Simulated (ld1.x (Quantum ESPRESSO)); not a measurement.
**PBEsol PAW dataset for Po, fully relativistic all-electron reference.**

| Item | Value |
| --- | --- |
| Element | polonium (Po) |
| Generator | ld1.x (Quantum ESPRESSO) 7.5 |
| Type | PAW |
| Functional | PBEsol |
| Relativity | fully relativistic |
| Frozen core | [Xe] 4f14 |
| Valence charge | 16 |
| Reference configuration | 5d10 6s2 6p3.5 (charge +0.5) |
| Partial waves | 6s (bound): rcut 1.40, rcutus 1.60 bohr; 6s channel at -0.45 Ry: rcut 1.40, rcutus 1.60 bohr; 6p (bound): rcut 1.70, rcutus 2.05 bohr; 6p channel at 1.3 Ry: rcut 1.70, rcutus 2.05 bohr; 5d (bound): rcut 0.90, rcutus 1.20 bohr; 5d channel at -0.85 Ry: rcut 0.90, rcutus 1.20 bohr; 5f channel at -0.05 Ry: rc 2.20 bohr |
| Local potential | the f channel |
| Core correction | a·sin(br)/r model core, default radius (ld1.x builds one for every PAW set, though the input has nlcc=.false.) |
| Augmentation charge | PSQ, inside the norm-conserving radii |

Open shells are filled in proportion to 2j + 1 (rel_dist='average').

All-electron outer shells of the reference configuration (PBEsol, scalar-relativistic, ld1.x):

```
shell  level (eV)  outermost node (bohr)  outermost maximum (bohr)
   5s     -176.04                   0.43                      0.76
   5p     -110.27                   0.47                      0.83
   5d      -37.31                   0.50                      0.99
   6s      -20.88                   0.96                      1.79
   6p       -9.21                   1.11                      2.27
```

Does the generator finish with these settings?

No. ld1.x (Quantum ESPRESSO) 7.5 stopped with "new_paw_hamiltonian: negative rho": the pseudo-density turned negative during the self-consistent test, most likely because a state had been found with a wrong node count and its wave set to zero before. Before that it printed "Warning: n=1, l=0 expected 0 nodes, found 1".

Cost: the calculation behind this lasted 0.78 s of wall time on one thread (processor not recorded).
